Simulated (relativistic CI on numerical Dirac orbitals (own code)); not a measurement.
**Energy levels of Th50+**

Method of calculation: Dirac-Coulomb-Breit CI, orbitals from a KLI potential per configuration, QED by a radiative potential, unscaled Slater integrals (own radial code, finite nucleus).

Configurations in the expansion (outside the closed core [Ar] 3d10): 4s²4p⁶4d⁴, 4s²4p⁶4d³4f, 4s²4p⁵4d⁵, 4s²4p⁵4d⁴4f, 4s4p⁶4d⁵, 4s4p⁶4d⁴4f, 4s²4p⁶4d³5s, 4s²4p⁶4d²4f5s, 4s²4p⁶4d³5p, 4s²4p⁶4d³5d, 4s²4p⁵4d⁴5s, 4p⁶4d⁵4f, 4s²4p⁶4d³5f, 4s4p⁶4d³4f5s, 4s²4p⁶4d²5s5p, 4s²4p⁶4d³6s, 4s²4p⁶4d³6p, 4p⁶4d⁵5p, 4p⁶4d⁶, 4p⁵4d⁷, 4p⁵4d⁶4f, 4s²4p⁶4d²5s², 4s²4p⁶4d4f5s², 4s²4p⁵4d²4f5s², 4s4p⁶4d²4f5s². Double excitations out of closed p, d and f shells are left out; levels of such configurations are missing from the list, as are those of other unlisted configurations, and high levels can miss mixing partners. These lack a partner that the ground configuration has and come out too high: 4s²4p⁵4d⁴5s.

The lowest level is 4s²4p⁶4d⁴ ³P0, with 60 % of that term; Hund's rules for 4s²4p⁶4d⁴ give ⁵D with J = 0, of which the calculation keeps J, while another term leads.

| No. | Configuration | Term | J | E (cm⁻¹) | % | Next component (%) | Landé g | jj configuration (%) |
| --- | --- | --- | --- | --- | --- | --- | --- | --- |
| 1 | 4s²4p⁶4d⁴ | ³P | 0 | 0 | 60 | 24 ⁵D |  | 4d3/2^4 (99) |
| 2 | 4s²4p⁶4d⁴ | ⁵D | 1 | 373806 | 55 | 44 ³P | 1.494 | 4d3/2^3 4d5/2 (99) |
| 3 | 4s²4p⁶4d⁴ | ³F | 4 | 428307 | 27 | 25 ¹G | 1.056 | 4d3/2^3 4d5/2 (99) |
| 4 | 4s²4p⁶4d⁴ | ⁵D | 2 | 443532 | 28 | 19 ³D | 1.185 | 4d3/2^3 4d5/2 (96) |
| 5 | 4s²4p⁶4d⁴ | ³F | 3 | 455930 | 31 | 20 ³G | 1.102 | 4d3/2^3 4d5/2 (97) |
| 6 | 4s²4p⁶4d⁴ | ⁵D | 2 | 787807 | 57 | 13 ³P | 1.318 | 4d3/2^2 4d5/2^2 (97) |
| 7 | 4s²4p⁶4d⁴ | ⁵D | 0 | 788665 | 67 | 23 ¹S |  | 4d3/2^2 4d5/2^2 (98) |
| 8 | 4s²4p⁶4d⁴ | ³H | 4 | 801872 | 40 | 33 ⁵D | 1.138 | 4d3/2^2 4d5/2^2 (98) |
| 9 | 4s²4p⁶4d⁴ | ⁵D | 3 | 808393 | 48 | 29 ³G | 1.188 | 4d3/2^2 4d5/2^2 (97) |
| 10 | 4s²4p⁶4d⁴ | ³H | 5 | 825820 | 66 | 34 ³G | 1.083 | 4d3/2^2 4d5/2^2 (99) |
| 11 | 4s²4p⁶4d⁴ | ¹I | 6 | 840310 | 55 | 44 ³H | 1.067 | 4d3/2^2 4d5/2^2 (99) |
| 12 | 4s²4p⁶4d⁴ | ³D | 1 | 850069 | 44 | 38 ³P | 1.044 | 4d3/2^2 4d5/2^2 (98) |
| 13 | 4s²4p⁶4d⁴ | ³F | 3 | 861294 | 45 | 21 ³G | 1.054 | 4d3/2^2 4d5/2^2 (98) |
| 14 | 4s²4p⁶4d⁴ | ³G | 4 | 866622 | 52 | 41 ¹G | 1.031 | 4d3/2^2 4d5/2^2 (98) |
| 15 | 4s²4p⁶4d⁴ | ³F | 2 | 875015 | 34 | 28 ³P | 1.068 | 4d3/2^2 4d5/2^2 (98) |
| 16 | 4s²4p⁶4d⁴ | ³F | 2 | 935034 | 52 | 29 ³P | 0.976 | 4d3/2^2 4d5/2^2 (98) |
| 17 | 4s²4p⁶4d⁴ | ³F | 4 | 952475 | 64 | 29 ¹G | 1.177 | 4d3/2^2 4d5/2^2 (98) |
| 18 | 4s²4p⁶4d⁴ | ¹D | 2 | 1012059 | 48 | 25 ³P | 1.087 | 4d3/2^2 4d5/2^2 (97) |
| 19 | 4s²4p⁶4d⁴ | ¹S | 0 | 1091673 | 51 | 48 ³P |  | 4d3/2^2 4d5/2^2 (93) |
| 20 | 4s²4p⁶4d⁴ | ⁵D | 4 | 1218268 | 41 | 23 ³H | 1.177 | 4d3/2 4d5/2^3 (98) |
| 21 | 4s²4p⁶4d⁴ | ³F | 3 | 1224002 | 40 | 34 ⁵D | 1.222 | 4d3/2 4d5/2^3 (98) |
| 22 | 4s²4p⁶4d⁴ | ³D | 1 | 1248209 | 45 | 29 ³P | 1.036 | 4d3/2 4d5/2^3 (98) |
| 23 | 4s²4p⁶4d⁴ | ³G | 5 | 1252465 | 66 | 34 ³H | 1.137 | 4d3/2 4d5/2^3 (99) |
| 24 | 4s²4p⁶4d⁴ | ³H | 6 | 1255322 | 55 | 44 ¹I | 1.085 | 4d3/2 4d5/2^3 (99) |
| 25 | 4s²4p⁶4d⁴ | ³F | 2 | 1291267 | 45 | 36 ³P | 1.056 | 4d3/2 4d5/2^3 (97) |
| 26 | 4s²4p⁶4d⁴ | ³D | 3 | 1298614 | 36 | 30 ¹F | 1.082 | 4d3/2 4d5/2^3 (99) |
| 27 | 4s²4p⁶4d⁴ | ¹S | 0 | 1329433 | 69 | 25 ³P |  | 4d3/2 4d5/2^3 (91) |
| 28 | 4s²4p⁶4d⁴ | ³P | 1 | 1365399 | 87 | 9 ³D | 1.399 | 4d3/2 4d5/2^3 (99) |
| 29 | 4s²4p⁶4d⁴ | ³F | 3 | 1365555 | 63 | 32 ¹F | 1.058 | 4d3/2 4d5/2^3 (99) |
| 30 | 4s²4p⁶4d⁴ | ¹G | 4 | 1370065 | 62 | 24 ³F | 1.050 | 4d3/2 4d5/2^3 (98) |
| 31 | 4s²4p⁶4d⁴ | ¹D | 2 | 1384453 | 55 | 27 ³P | 1.121 | 4d3/2 4d5/2^3 (95) |
| 32 | 4s²4p⁶4d⁴ | ³F | 4 | 1682641 | 46 | 20 ¹G | 1.170 | 4d5/2^4 (98) |
| 33 | 4s²4p⁶4d⁴ | ¹D | 2 | 1726273 | 30 | 25 ³P | 1.132 | 4d5/2^4 (97) |
| 34 | 4s²4p⁶4d⁴ | ³P | 0 | 1841130 | 56 | 41 ¹S |  | 4d5/2^4 (96) |
| 35 | 4s²4p⁵4d⁵ | ⁵D° | 4 | 2214709 | 29 | 28 ³F° | 1.320 | 4p3/2^3 4d5/2 (95) |
| 36 | 4s²4p⁵4d⁵ | ³P° | 2 | 2244925 | 24 | 18 ³D° | 1.255 | 4p3/2^3 4d5/2 (96) |
| 37 | 4s²4p⁵4d⁵ | ³D° | 3 | 2297405 | 29 | 19 ⁵P° | 1.295 | 4p3/2^3 4d5/2 (95) |
| 38 | 4s²4p⁵4d⁵ | ³D° | 1 | 2344288 | 28 | 13 ³P° | 0.872 | 4p3/2^3 4d5/2 (69) |
| 39 | 4s²4p⁶4d³4f | ³H° | 4 | 2523945 | 39 | 30 ⁵I° | 0.808 | 4d3/2^3 4f5/2 (95) |
| 40 | 4s²4p⁶4d³4f | ³F° | 2 | 2547448 | 35 | 17 ³D° | 0.866 | 4d3/2^3 4f5/2 (94) |
| 41 | 4s²4p⁵4d⁵ | ⁷P° | 4 | 2567018 | 36 | 17 ⁵D° | 1.363 | 4p3/2^3 4d3/2^3 4d5/2^2 (91) |
| 42 | 4s²4p⁶4d³4f | ³G° | 3 | 2594772 | 35 | 24 ⁵H° | 0.815 | 4d3/2^3 4f5/2 (90) |
| 43 | 4s²4p⁵4d⁵ | ⁵P° | 2 | 2599343 | 14 | 10 ⁵S° | 1.323 | 4p3/2^3 4d3/2^3 4d5/2^2 (71) |
| 44 | 4s²4p⁵4d⁵ | ⁵P° | 3 | 2605512 | 21 | 19 ³F° | 1.325 | 4p3/2^3 4d3/2^3 4d5/2^2 (94) |
| 45 | 4s²4p⁵4d⁵ | ⁵F° | 5 | 2612681 | 33 | 28 ⁵G° | 1.258 | 4p3/2^3 4d3/2^3 4d5/2^2 (97) |

Energies count from the lowest computed level; ° marks odd parity. Filled j subshells are mostly left out of the jj labels.

The mean weight of the leading LS term, summed over parents, in these 45 levels is 45 %, and that of the leading jj configuration (from the same eigenvectors) 96 %, so jj coupling describes them better and the LS labels are nominal.

At this charge energies of transitions that change n are usually good to better than 1 %, and those within a shell (Δn = 0) to a few per cent.

LS names give the leading component of a level, which can be under half, so a name can repeat, a term be missing and a line seem to break the LS rules.

The calculation behind this needed 13 s of wall time on one thread of Intel Xeon Platinum 8375C (Ice Lake). The host was shared with other jobs.
